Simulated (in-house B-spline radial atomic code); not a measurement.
**Bh IX (Bh8+): [Rn] 5f13**

Method: Dirac-Kohn-Sham PW91, spherical fractional occupations, Fermi nucleus of rms radius 5.97332 fm. Calculated with a B-spline radial code for spherical atoms.

Effective charges: Z_r = [3n² - l(l+1)]/(2<r>) from the radius, Z_e = n√(-2ε) from the energy, and Slater's rules. Values are occupation-weighted means over j. An effective charge above Z reflects the relativistic contraction of the inner shells.

```
shell  electrons   ε (eV)  <r> (bohr)     Z_r     Z_e  Slater
   1s          2  -169370      0.0107  140.19  111.57  106.70
   2s          2   -33749     0.04394  136.55   99.61  102.85
   2p          6   -27216     0.04288  116.60   89.45  102.85
   3s          2  -9000.9      0.1157  116.66   77.16   95.75
   3p          6  -7210.8      0.1223  102.22   69.06   95.75
   3d         10  -5615.2      0.1146   91.65   60.95   85.85
   4s          2  -2577.9      0.2487   96.51   55.06   79.25
   4p          6  -1986.6      0.2721   84.52   48.33   79.25
   4d         10  -1402.7      0.2848   73.74   40.61   67.85
   4f         14  -901.91      0.2725   66.05   32.57   56.45
   5s          2  -715.87      0.4969   75.47   36.27   49.35
   5p          6  -518.42      0.5629   64.84   30.86   49.35
   5d         10  -315.49      0.6476   53.28   24.08   35.85
   6s          2  -203.47        1.03   52.45   23.20   18.20
   6p          6   -149.8       1.229   43.11   19.91   18.20
   5f         13  -144.95      0.8045   39.16   16.32   24.80
```

The least bound orbital is 6p3/2 at -139.2 eV, and it is also the most diffuse (<r> = 1.293 bohr).

Spin-orbit splittings of the orbital energies (j = l + 1/2 above j = l - 1/2 when positive): 2p 8392 eV, 3p 2008 eV, 3d 362.4 eV, 4p 561.3 eV, 4d 94.92 eV, 4f 27.37 eV, 5p 154.8 eV, 5d 22.56 eV, 6p 31.81 eV, 5f 4.324 eV.

For the 1s electron the small component carries 18.3 % of the norm, the zero-frequency Breit interaction raises the level by 883.9 eV, self-energy by 673.4 eV, and vacuum polarisation lowers it by 216.2 eV.

Timing: the calculation behind this took 2 s of wall time on one thread (processor not recorded).
